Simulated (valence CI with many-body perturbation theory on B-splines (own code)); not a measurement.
## E1 transitions of Bh74+

Level of theory: relativistic CI+MBPT: five valence electrons over a frozen Dirac-Fock core [Ar] 3d10, radial functions for each j: 11 s, 11 p, 10 d, 8 f, 5 g, 2 h, with the one-electron correlation potential Σ1 (screened to all orders), the two-electron term Σ2, the three-electron term Σ3, Breit, model QED; selected single and double excitations, second order for the rest, scaled by the run's own slope (own B-spline code, finite nucleus).

The last digits are not significant, and no measured levels were compared; by estimate large intervals hold to a few tenths of a per cent, small ones and those within an open d or f shell to about a per cent. Among the levels kept, up to 2200 cm⁻¹ of a level comes from second order outside the variational space, and about a tenth of that is noise between levels of different J, which matters for small intervals.

Lines 151 to 200 of 580 in falling wavelength, among levels below 15869 × 10³ cm⁻¹, chosen from the strongest by gf and those to the six lowest levels. Wavelengths and rates use the calculated energies. Electric multipoles are in the length gauge, E1 and E2 with the static RPA response of the core. Weak lines are less certain than strong ones. Lines between different terms over intervals too small for the method are left out, as are lines whose strength nearly cancels. Where a level lies close to another of its J and parity, the split of strength between their lines is uncertain. The highest levels of a list are the least certain.

Levels are named by their leading jj configuration (3d3/2^4 stands for four electrons in 3d with j = 3/2), which in mixed levels can hold well under half, so a name can repeat and another be missing. Letters in brackets count levels of one name in rising energy.

```csv
λ vac (nm),Upper,Lower,A (s⁻¹),S (a.u.)
3.514,(4s 4p1/2^2 4p3/2 4f7/2) J=3/2,(4s 4p1/2^2 4p3/2 4d5/2) J=3/2 [a],2.69e+11,2.31e-02
3.505,(4s^2 4p1/2 4d5/2 4f7/2) J=9/2 [b],(4s^2 4p1/2 4d5/2^2) J=7/2,1.76e+12,3.74e-01
3.504,(4s 4p1/2^2 4p3/2 4f7/2) J=5/2 [a],(4s 4p1/2^2 4p3/2 4d5/2) J=5/2 [a],2.03e+11,2.58e-02
3.475,(4s^2 4p1/2 4d3/2 4f7/2) J=9/2 [b],(4s^2 4p1/2 4p3/2 4f5/2) J=7/2 [b],4.02e+11,8.34e-02
3.474,(4s^2 4p1/2 4p3/2 4f7/2) J=11/2,(4s^2 4p1/2 4p3/2 4d5/2) J=9/2,7.15e+11,1.78e-01
3.458,(4s^2 4p1/2 4p3/2 4f7/2) J=9/2 [b],(4s^2 4p1/2 4p3/2 4d5/2) J=9/2,1.98e+11,4.04e-02
3.454,(4s 4p1/2^2 4p3/2 4f7/2) J=11/2,(4s 4p1/2^2 4p3/2 4d5/2) J=9/2,6.56e+11,1.60e-01
3.450,(4s^2 4p1/2 4d5/2 4f7/2) J=3/2 [b],(4s^2 4p1/2 4d5/2^2) J=5/2,2.32e+11,1.88e-02
3.447,(4s^2 4p1/2 4p3/2 4f7/2) J=9/2 [a],(4s^2 4p1/2 4p3/2 4d5/2) J=7/2 [a],8.20e+11,1.66e-01
3.428,(4s^2 4p1/2 4p3/2 4f7/2) J=5/2 [b],(4s^2 4p1/2 4p3/2 4d5/2) J=5/2 [a],2.68e+11,3.20e-02
3.422,(4s^2 4p1/2 4p3/2 4f7/2) J=7/2 [a],(4s^2 4p1/2 4p3/2 4d5/2) J=7/2 [a],1.04e+11,1.64e-02
3.417,(4s 4p1/2^2 4p3/2 4f7/2) J=9/2 [b],(4s 4p1/2^2 4p3/2 4d5/2) J=7/2 [a],1.71e+11,3.36e-02
3.403,(4s 4p1/2^2 4p3/2 4f7/2) J=9/2 [a],(4s 4p1/2^2 4p3/2 4d5/2) J=9/2,1.86e+11,3.62e-02
3.379,(4s^2 4p1/2 4p3/2 4f7/2) J=3/2,(4s^2 4p1/2 4p3/2 4d5/2) J=3/2 [a],2.40e+11,1.83e-02
3.111,(4s^2 4p1/2 4d5/2 4f5/2) J=9/2 [b],(4s^2 4p1/2 4p3/2 4f7/2) J=7/2 [a],2.32e+11,3.45e-02
3.056,(4s 4p1/2^2 4d5/2^2) J=5/2,(4s 4p1/2^2 4p3/2 4d5/2) J=3/2 [b],6.38e+11,5.39e-02
3.052,(4s 4p1/2^2 4d3/2 4d5/2) J=7/2 [b],(4s 4p1/2^2 4p3/2 4d3/2) J=5/2 [b],3.27e+11,3.67e-02
3.050,(4s^2 4p1/2 4p3/2 4d5/2) J=7/2 [a],(4s^2 4p1/2 4p3/2^2) J=5/2,2.71e+09,3.03e-04
3.041,(4s 4p1/2^2 4p3/2 4d5/2) J=3/2 [a],(4s 4p1/2^2 4p3/2^2) J=3/2,6.54e+11,3.63e-02
3.037,(4s^2 4p1/2 4p3/2 4d5/2) J=3/2 [a],(4s^2 4p1/2^2 4f5/2) J=5/2,3.62e+10,2.00e-03
3.033,(4s^2 4p1/2 4d5/2 4f5/2) J=9/2 [a],(4s^2 4p1/2 4p3/2 4f5/2) J=9/2,1.24e+11,1.70e-02
3.024,(4s^2 4p1/2 4d5/2 4f7/2) J=11/2 [a],(4s^2 4p1/2 4p3/2 4f7/2) J=9/2 [b],1.39e+11,2.28e-02
3.022,(4s 4p1/2^2 4d3/2 4d5/2) J=5/2 [b],(4s 4p1/2^2 4p3/2 4d3/2) J=5/2 [b],3.63e+11,2.96e-02
3.020,(4s 4p1/2^2 4d5/2^2) J=9/2,(4s 4p1/2^2 4p3/2 4d5/2) J=7/2 [b],8.26e+11,1.12e-01
3.018,(4s^2 4p1/2 4d3/2 4f5/2) J=3/2 [a],(4s^2 4p1/2 4d3/2^2) J=3/2,2.93e+11,1.59e-02
3.013,(4s^2 4p1/2 4p3/2 4d5/2) J=5/2 [a],(4s^2 4p1/2^2 4f5/2) J=5/2,2.32e+11,1.88e-02
3.004,(4s 4p1/2^2 4d5/2^2) J=7/2,(4s 4p1/2^2 4p3/2 4d5/2) J=5/2 [b],2.57e+12,2.75e-01
3.004,(4s^2 4p1/2 4d5/2^2) J=3/2,(4s^2 4p1/2 4p3/2 4d5/2) J=1/2,1.01e+12,5.42e-02
3.004,(4s 4p1/2^2 4d5/2^2) J=3/2,(4s 4p1/2^2 4p3/2 4d5/2) J=5/2 [b],4.23e+11,2.26e-02
2.994,(4s 4p1/2^2 4d3/2 4d5/2) J=7/2 [a],(4s 4p1/2^2 4p3/2 4d3/2) J=7/2,2.40e+11,2.55e-02
2.993,(4s^2 4p1/2 4d5/2 4f7/2) J=7/2 [a],(4s^2 4p1/2 4p3/2 4f7/2) J=7/2 [b],2.68e+11,2.84e-02
2.993,(4s^2 4p1/2 4d3/2 4d5/2) J=7/2 [a],(4s^2 4p1/2 4p3/2 4d3/2) J=7/2,4.07e+11,4.31e-02
2.991,(4s^2 4p1/2 4d5/2 4f7/2) J=3/2 [a],(4s^2 4p1/2 4p3/2 4f7/2) J=3/2,1.10e+12,5.81e-02
2.989,(4s^2 4p1/2 4d5/2^2) J=7/2,(4s^2 4p1/2 4p3/2 4d5/2) J=7/2 [b],1.52e+11,1.60e-02
2.982,(4s^2 4p1/2 4d5/2 4f7/2) J=9/2 [a],(4s^2 4p1/2 4p3/2 4f7/2) J=9/2 [b],9.24e+11,1.21e-01
2.979,(4s^2 4p1/2 4d5/2^2) J=5/2,(4s^2 4p1/2 4p3/2 4d5/2) J=3/2 [b],1.10e+12,8.59e-02
2.978,(4s^2 4p1/2 4d5/2 4f7/2) J=13/2,(4s^2 4p1/2 4p3/2 4f7/2) J=11/2,1.51e+12,2.75e-01
2.977,(4s^2 4p1/2 4d5/2 4f5/2) J=5/2 [b],(4s^2 4p1/2 4p3/2 4f5/2) J=3/2 [c],3.39e+11,2.65e-02
2.974,(4s 4p1/2^2 4d5/2^2) J=3/2,(4s 4p1/2^2 4p3/2 4d5/2) J=3/2 [b],7.18e+11,3.73e-02
2.973,(4s^2 4p1/2 4d5/2 4f7/2) J=9/2 [a],(4s^2 4p1/2 4p3/2 4f7/2) J=7/2 [b],4.17e+11,5.40e-02
2.971,(4s^2 4p1/2 4d5/2^2) J=9/2,(4s^2 4p1/2 4p3/2 4d5/2) J=7/2 [b],2.83e+12,3.66e-01
2.971,(4s^2 4p1/2 4d5/2 4f7/2) J=5/2 [a],(4s^2 4p1/2 4p3/2 4f7/2) J=5/2 [b],1.10e+12,8.56e-02
2.970,(4s^2 4p1/2 4d3/2 4f7/2) J=9/2 [a],(4s 4p1/2^2 4p3/2 4d5/2) J=7/2 [a],1.03e+11,1.33e-02
2.969,(4s^2 4p1/2 4d5/2 4f5/2) J=9/2 [b],(4s^2 4p1/2 4d3/2 4d5/2) J=7/2 [b],2.53e+12,3.27e-01
2.968,(4s 4p1/2^2 4d3/2 4d5/2) J=5/2 [b],(4s 4p1/2^2 4p3/2 4d3/2) J=3/2 [b],4.69e+11,3.63e-02
2.966,(4s^2 4p1/2 4d3/2 4d5/2) J=9/2,(4s^2 4p1/2 4p3/2 4d3/2) J=7/2,3.54e+11,4.56e-02
2.966,(4s^2 4p1/2 4d5/2^2) J=7/2,(4s^2 4p1/2 4p3/2 4d5/2) J=5/2 [b],3.11e+12,3.20e-01
2.966,(4s^2 4p1/2 4d5/2 4f7/2) J=7/2 [a],(4s^2 4p1/2 4p3/2 4f7/2) J=5/2 [a],7.54e+11,7.77e-02
2.962,(4s^2 4p1/2 4d5/2 4f7/2) J=11/2 [a],(4s^2 4p1/2 4p3/2 4f7/2) J=9/2 [a],1.61e+12,2.48e-01
2.960,(4s^2 4p1/2 4p3/2 4d5/2) J=3/2 [a],(4s^2 4p1/2 4p3/2^2) J=5/2,8.82e+10,4.51e-03
```

The calculation behind this needed 3.5 min (wall time) on one thread of Intel Xeon 6975P-C (Granite Rapids). The host was shared, so the time is rough.
